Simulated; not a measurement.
Consider the ligand exchange at the Si–N bond: `C[SiH2]N[SiH2]F` + `O[SiH2]F` → `F[SiH2]O[SiH2]F` + `C[SiH2]N`.

Computed with an electronic-structure code on PBE0-D4/def2-TZVP structures; ΔE is electronic, products minus reactants. CCSD(T)/CBS is the MP2 limit (def2-TZVPP, def2-QZVPP) plus CCSD(T) − MP2 in def2-TZVPP, frozen cores. Functionals use def2-TZVPP. Each species was taken in one conformer, which may not be the lowest.

`C[SiH2]N[SiH2]F`:

```xyz
13

C    -1.522   -0.017   -1.504
Si   -0.345    0.938   -0.419
N     0.116    0.064    1.011
Si    1.602   -0.701    1.343
F     1.677   -2.186    0.744
H    -1.073   -0.959   -1.828
H    -2.449   -0.247   -0.972
H    -1.782    0.564   -2.393
H    -0.983    2.225   -0.025
H     0.923    1.218   -1.142
H    -0.622   -0.111    1.679
H     1.764   -0.845    2.808
H     2.695    0.059    0.700
```

`O[SiH2]F`:

```xyz
6

O     1.231   -0.304   -0.111
Si   -0.287    0.259    0.077
F    -1.070   -0.574    1.191
H     1.364   -1.151   -0.538
H    -0.158    1.650    0.548
H    -1.079    0.121   -1.167
```

`F[SiH2]O[SiH2]F`:

Cartesian coordinates in Å:
```
F 0.232 -1.238 -2.033
Si 0.826 -1.225 -0.555
O 0.374 0.143 0.190
Si -0.717 1.266 0.610
F -2.043 0.545 1.119
H 0.278 -2.397 0.158
H 2.298 -1.236 -0.658
H -0.169 2.052 1.732
H -1.078 2.089 -0.563
```

`C[SiH2]N`:

```xyz
10

C     0.730   -0.854   -0.834
Si   -0.647   -0.131    0.207
N    -0.320    1.377    0.967
H     0.421   -1.809   -1.269
H     1.626   -1.032   -0.234
H     1.000   -0.182   -1.653
H    -0.975   -1.100    1.289
H    -1.837    0.072   -0.665
H     0.296    1.430    1.761
H    -0.294    2.228    0.430
```

```
          species  ωB97M-V energy (Eh)
`C[SiH2]N[SiH2]F`           -776.61769
       `O[SiH2]F`           -466.49482
`F[SiH2]O[SiH2]F`           -856.56122
       `C[SiH2]N`           -386.56714
```

**Question.** Work out ΔE.

**Answer.** ΔE = (-856.56122) + (-386.56714) − (-776.61769) − (-466.49482) = -0.01585 Eh = -41.6 kJ/mol. CCSD(T)/CBS gives -43.2 kJ/mol.

Largest T1 diagnostic among the species: 0.012.

In def2-TZVPP, CCSD(T) changes the Hartree–Fock value by +17.0 kJ/mol (the triples alone add +2.8 kJ/mol) and MP2 changes it by +17.6 kJ/mol. From PBE to PBE0 (25 % exact exchange), in def2-TZVPP and without D4, ΔE moves by −3.5 kJ/mol.

Wall-clock times of runs on species here (6 to 13 atoms): PBE0-D4/def2-TZVPP single point (4 runs), 1.4 to 3.9 s each; B97M-V/def2-TZVPP single point (3 runs), 4.7 to 12 s each; wB97M-V/def2-TZVPP single point (4 runs), 6 to 16 s each; PBE0-D4/def2-TZVP relaxation (4 runs), 12 to 47 s each; PBE0-D4/def2-TZVP vibrational analysis (3 runs), 38 s to 2.6 min each; CCSD(T)/def2-TZVPP single point (4 runs), 16 s to 4.8 min each. They ran on 2 to 4 threads of Arm Neoverse V1 (where recorded). Some hosts were shared, and the program was a development build.
